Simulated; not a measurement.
Reaction (formal exchange of groups at a C–B bond): `CCBN[SiH3]` + `CBN` → `CCCBN` + `BN[SiH3]`

Program: an electronic-structure code. Geometries: PBE0-D4/def2-TZVP. ΔE: electronic, gas phase. CCSD(T)/CBS is the MP2 limit (def2-TZVPP, def2-QZVPP) plus CCSD(T) − MP2 in def2-TZVPP, frozen cores. DFT in def2-TZVPP. B3LYP here is the variant with VWN-RPA as its local correlation; programs differ in this. One conformer a species, not always the lowest.

| level | ΔE (eV) |
| --- | --- |
| B3LYP-D4 | 0.53 |
| B2PLYP | 0.53 |
| PBE | 0.56 |
| CCSD/def2-TZVPP | 0.50 |
| MP2/def2-QZVPP | 0.50 |
| HF/CBS(def2) | 0.50 |
| MP2/CBS(def2) | 0.51 |
| CCSD/CBS(def2) | 0.51 |

Q: What does CCSD(T)/CBS give? (An estimate is asked.)

A: The calculation gave: +0.50 eV. The listed levels differ from it by 0.03, 0.03, 0.06, 0.00, 0.00, 0.00, 0.01, 0.01 eV.

Largest T1 diagnostic among the species: 0.012.

CCSD(T)/CBS has its own doubt, a few kJ/mol and more with outer-core shells, so smaller differences from it don't rank the levels.

Wall times of runs on species here (9 to 15 atoms): PBE0-D4/def2-TZVPP single point (4 runs), 1 to 2.9 s each; CCSD(T)/def2-TZVPP single point (4 runs), 13 s to 10 min each. They ran on 2 to 4 threads of Arm Neoverse V2 or Intel Xeon at 2.6 GHz (where recorded). Some hosts were shared with other jobs. The program was a development build.
